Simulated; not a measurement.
Someone proposes this structure and relaxes it. Ge4, start arrangement: centred triangle.

```xyz
4

Ge     0.0000     0.0000     0.0000
Ge     2.4665     0.0000     0.0000
Ge    -1.2332     2.1361     0.0000
Ge    -1.2332    -2.1361     0.0000
```
Charge 0, spin multiplicity 1.

**Question.** What does the optimisation end at, by PBE-D3(BJ)/def2-TZVP, restricted?

**Answer.** After 11 energy evaluations the energy has fallen by 86.5 kcal/mol and the atoms rearrange to a network that is planar, 5 bonds (2 Ge with 2 neighbours, 2 Ge with 3 neighbours). Against the start: Newly counted as bonds: Ge2–Ge3 (4.27 → 2.47 Å), Ge2–Ge4 (4.27 → 2.47 Å). The end point (D2h): minimum.

Final geometry:
Bond lengths (Å): Ge1–Ge2 2.602, Ge1–Ge3 2.472, Ge1–Ge4 2.472, Ge2–Ge3 2.472, Ge2–Ge4 2.472; angles (°): Ge2–Ge1–Ge3 58.3, Ge2–Ge1–Ge4 58.3, Ge3–Ge1–Ge4 116.5, Ge1–Ge2–Ge3 58.3, Ge1–Ge2–Ge4 58.3, Ge3–Ge2–Ge4 116.5, Ge1–Ge3–Ge2 63.5, Ge1–Ge4–Ge2 63.5.

The multiplicity was held at 1; other spin states were not compared, and one may lie lower. Bonds are judged by distance (1.2 times the sum of covalent radii, 1.32 for bridging hydrogen, 1.5 where pieces are held stiffly; atoms across a flat four-ring of two O, N, S or halogen bridges, and doubly bridged s-block atoms, are not joined).
